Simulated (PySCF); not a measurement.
C4H16Ga2N2, singlet, geometry from GFN2-xTB (such geometries of metal compounds can be far from the true shape). Base run: DF-HF/def2-SV(P) (PySCF).

Here is a job for PySCF.
```python
from pyscf import gto, scf

mol = gto.M(
    atom='''
Ga    1.486028   -0.028705    0.002777
Ga   -1.486028    0.028705   -0.002524
N     0.027352    1.416683    0.007222
H     0.040769    2.036521   -0.802356
H     0.037680    2.026794    0.824221
C     2.296785   -0.045273    1.857295
H     2.907179   -0.936295    2.029147
H     1.508381   -0.030417    2.616204
H     2.941128    0.821343    2.030009
C     2.286083   -0.043247   -1.856313
H     2.895255   -0.934106   -2.033101
H     2.929206    0.823596   -2.032240
H     1.492823   -0.027556   -2.610200
N    -0.027376   -1.416689    0.005834
H    -0.037889   -2.035789   -0.804351
H    -0.040631   -2.027544    0.822234
C    -2.303427    0.043586    1.849091
H    -2.948384   -0.823187    2.018705
H    -2.914435    0.934451    2.019566
H    -1.517749    0.028037    2.610807
C    -2.279415    0.044941   -1.864455
H    -2.921901   -0.821740   -2.043475
H    -1.483458    0.029935   -2.615508
H    -2.887951    0.935962   -2.042614
''',
    basis='def2-sv(p)',
    charge=0,
    spin=0,
    verbose=4,
)

mf = scf.RHF(mol)
mf = mf.density_fit(auxbasis='def2-universal-jkfit')
mf.kernel()
mf.analyze()
```

Variants of this job, named by their change:

```
change                                                            ΔE vs base (eV)  <S^2>  SCF cycles  dipole (D)
----------------------------------------------------------------  ---------------  -----  ----------  ----------
base                                                                         0.00  0.000          10        0.02
charge = 1; multiplicity = 2                                                 9.20  0.814          42           -
reference = unrestricted                                                     0.00  0.000          12        0.02
charge = 1; multiplicity = 4                                                17.71  3.866          20           -
charge = -1; multiplicity = 2; reference = restricted open-shell             3.47  0.750          12           -
charge = 0; multiplicity = 5                                                16.16  6.090          23        0.03
charge = -1; multiplicity = 2                                                3.46  0.752          14           -
charge = 0; multiplicity = 3                                                 8.47  2.067          24        0.05
charge = 0; multiplicity = 5; reference = restricted open-shell             16.66  6.000          18        0.03
charge = 2; multiplicity = 1                                                24.41  0.000          15           -
```

Open shells are given as the SCF converged; they aren't shown to be the lowest states, and a large step between rows can be another state.

All states are at the same geometry, so the differences are vertical. Another spin state of an ion may lie lower. Anions depend strongly on diffuse functions, and one that lies above the neutral species isn't bound at this level. A row whose <S^2> is well above S(S+1) is a mixture of spin states.
